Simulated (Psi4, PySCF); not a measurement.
C$_{4}$H$_{14}$AlN, singlet, at a GFN2-xTB geometry (such geometries of metal compounds can be far from the true shape), atoms displaced at random by about 0.08 Å a coordinate. Base run: TPSS/STO-3G, gradient run with PySCF.

The PySCF input:
```python
from pyscf import gto, scf, dft

mol = gto.Mole()
mol.atom = '''
    Al    0.21628711    0.96475230    1.15249379
    H     0.05425771   -0.24167008    2.26956738
    H     1.51938789    1.35859727    0.63140948
    C    -1.40732265    2.03462899    0.52379968
    H    -1.03403671    3.00798629    0.37209828
    H    -2.05094436    1.98802820    1.37534176
    H    -2.13213106    1.85785802   -0.30687112
    C     0.51105064    0.05268000   -1.73755044
    N     0.14299237   -0.64223441   -0.30291599
    C    -1.08231856   -1.44544528   -0.21826224
    C     1.35585639   -1.41047902    0.01621615
    H     0.59152467   -0.99494278   -2.38408632
    H     1.29969395    0.62420390   -1.78990601
    H    -0.44872886    0.60551273   -1.87091728
    H    -1.13873548   -1.73512654    0.80803971
    H    -1.01225900   -2.33379582   -0.92098930
    H    -1.66182144   -0.84013515   -0.62112199
    H     1.48294102   -2.31394777   -0.73901259
    H     2.39607933   -0.80318664   -0.01785050
    H     1.19442571   -1.90024923    0.93394437
'''
mol.basis = 'sto-3g'
mol.verbose = 4
mol.build()

mf = dft.RKS(mol)
mf.xc = 'tpss'
mf.kernel()
g = mf.nuc_grad_method()
grad = g.kernel()
```

Programs used: Psi4, PySCF; a row that names a program was run with it.

The coordinate followed is y of atom 3.

The base run was repeated with changes; each row names its change, and settings that it needs were set with it.

| change | dE/dx (Eh/bohr) | net force (Eh/bohr) |
|---|---|---|
| base | -0.015942 | 0.000047 |
| finite difference step (bohr) = 1e-4; conv_tol = 1e-11 | -0.015951 | - |
| finite difference step (bohr) = 0.2; conv_tol = 1e-11 | -0.015650 | - |
| grid_response = on | -0.015951 | 0.000000 |
| conv_tol = 1e-11 | -0.015942 | 0.000047 |
| grids.level = 1; grid_response = on | -0.015823 | 0.000000 |
| finite difference step (bohr) = 0.01; conv_tol = 1e-11 | -0.015950 | - |
| grids.level = 1; grid_response = off | -0.015799 | 0.000542 |
| finite difference step (bohr) = 1e-5; conv_tol = 1e-11 | -0.015951 | - |
| grids.level = 0; grid_response = off | -0.015456 | 0.018207 |
| conv_tol = 1e-6 | -0.015942 | 0.000047 |
| code = psi4 | -0.015924 | 0.000074 |

The net force is zero for an exact gradient.
